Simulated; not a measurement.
All-electron atom: Ds13+ in [Hg] 5f13 6p4 (not the ground configuration). All-electron calculation, scalar-relativistic Kohn-Sham, BLYP, spin-polarised, spherical densities, finite nucleus; open shells are filled with parallel spins first (spin-orbit coupling, left out, can overturn this in heavy ions); Fermi nuclear charge, rms radius 6.05 fm (estimated from 0.836 A^(1/3) + 0.57 fm). Program: a radial shooting solver on a logarithmic mesh with Libxc functionals.

Radial electron density D(r) = 4 pi r^2 rho(r):

```
   r/bohr * D(r) (the largest magnitude, 229, reaches the edge; | marks zero)
 0.001624 |                      *
 0.001875 |                         *
 0.002165 |                            *
 0.002481 |                              *
 0.002865 |                                 *
 0.003309 |                                    *
 0.003791 |                                      *
 0.004378 |                                       *
 0.005056 |                                        *
 0.005839 |                                        *
  0.00669 |                                        *
 0.007726 |                                      *
 0.008923 |                                     *
  0.01022 |                                   *
  0.01181 |                                  *
  0.01363 |                                  *
  0.01562 |                                   *
  0.01804 |                                       *
  0.02083 |                                           *
  0.02406 |                                                 *
  0.02757 |                                                    *
  0.03184 |                                                      *
  0.03677 |                                                     *
  0.04212 |                                                 *
  0.04865 |                                             *
  0.05618 |                                          *
  0.06437 |                                            *
  0.07434 |                                                *
  0.08585 |                                                     *
  0.09915 |                                                     *
   0.1136 |                                                *
   0.1312 |                                         *
   0.1515 |                                    *
   0.1736 |                                     *
   0.2005 |                                        *
   0.2315 |                                         *
   0.2652 |                                   *
   0.3063 |                          *
   0.3538 |                  *
   0.4086 |                *
   0.4681 |                *
   0.5406 |                *
   0.6243 |              *
   0.7153 |           *
    0.826 |        *
    0.954 |     *
    1.093 |   *
    1.262 | *
    1.458 |*
    1.684 *
    1.929 *
    2.228 *
    2.572 *
    2.947 *
```

D(r) has 5 maxima, at r = 0.00552, 0.0321, 0.0930, 0.219, 0.507 bohr, and minima at 0.0127, 0.0571, 0.159, 0.422 bohr, inside which lie 1.78, 10.57, 30.29, 62.88 electrons.

Cost: the calculation behind this needed 0.32 s of wall time on one thread (processor not recorded).
